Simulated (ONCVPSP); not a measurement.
PBE ONCV dataset for Po (Z = 84), scalar-relativistic all-electron reference.

ONCVPSP 4.0.1 was run on this input:

```
# ATOM AND REFERENCE CONFIGURATION
# atsym  z   nc   nv     iexc    psfile
  Po 84.00   12    3        4      upf
#
#   n    l    f
    1    0    2.00
    2    0    2.00
    2    1    6.00
    3    0    2.00
    3    1    6.00
    3    2   10.00
    4    0    2.00
    4    1    6.00
    4    2   10.00
    4    3   14.00
    5    0    2.00
    5    1    6.00
    5    2   10.00
    6    0    2.00
    6    1    3.00
#
# PSEUDOPOTENTIAL AND OPTIMIZATION
# lmax
    2
#
#   l,   rc,      ep,       ncon, nbas, qcut
    0    1.60    0.00    4    9    4.40
    1    2.25    0.00    4    7    3.80
    2    1.90    0.00    3    8    8.50
#
# LOCAL POTENTIAL
# lloc, lpopt,  rc(5),   dvloc0
    4    5    1.40    0.00
#
# VANDERBILT-KLEINMAN-BYLANDER PROJECTORs
# l, nproj, debl
    0    2    2.50
    1    1    1.50
    2    1    1.10
#
# MODEL CORE CHARGE
# icmod, fcfact, rcfact
    0    0.00    0.00
#
# LOG DERIVATIVE ANALYSIS
# epsh1, epsh2, depsh
   -3.00    5.00    0.02
#
# OUTPUT GRID
# rlmax, drl
    6.00    0.01
#
# TEST CONFIGURATIONS
# ncnf
    4
# nvcnf
#   n    l    f
    3
    5    2   10.00
    6    0    2.00
    6    1    4.00
#
    3
    5    2   10.00
    6    0    2.00
    6    1    2.00
#
    3
    5    2   10.00
    6    0    2.00
    6    1    1.00
#
    3
    5    2   10.00
    6    0    2.00
    6    1    3.50
#
```

Command:

```bash
oncvpsp.x < Po.dat > Po.out
```

The program printed (shortened: citation, most of the input echo, consistency checks and plot data are left out):

```
ONCVPSP  (Optimized Norm-Conservinng Vanderbilt PSeudopotential)
scalar-relativistic version 4.0.1

#   n    l    f        energy (Ha)
    1    0    2.00    -3.4286829E+03
    2    0    2.00    -6.1906399E+02
    2    1    6.00    -5.2793332E+02
    3    0    2.00    -1.5048677E+02
    3    1    6.00    -1.2455213E+02
    3    2   10.00    -9.8956498E+01
    4    0    2.00    -3.5242245E+01
    4    1    6.00    -2.6749642E+01
    4    2   10.00    -1.7181398E+01
    4    3   14.00    -6.6784264E+00
    5    0    2.00    -6.6328031E+00
    5    1    6.00    -4.2174700E+00
    5    2   10.00    -1.5349734E+00
    6    0    2.00    -9.1808496E-01
    6    1    3.00    -4.7664706E-01

Reference configufation results
  iterations    25
  all-electron total energy (Ha)   -2.21923763D+04

Begin loop to  construct optimized pseudo wave functions
and semi-local pseudopoentials for all angular momenta

   Wellstate for l =  0  n =  8
     eigenvalue =   1.5819
     asymptotic potential =   2.0819
     half-point radius =  3.8144

Calculating optimized projector #   1

 for l=   0

    Fraction of norm inside rc  0.262988
    Optimizing pswf for qcut=   4.39 a_B^-1,  ecut=   9.66 Ha
    Residual kinetic energy error=  1.41D-03 Ha
 ERROR pspot:  first pseudo wave function has node,          program will stop
 ERROR pspot: try changing psp parameters for this l
```

The run stopped because the optimised pseudo-wave of the first projector has a node, so the radial equation cannot be inverted for a potential.

The run took about 0.25 s on one core of a shared server CPU.
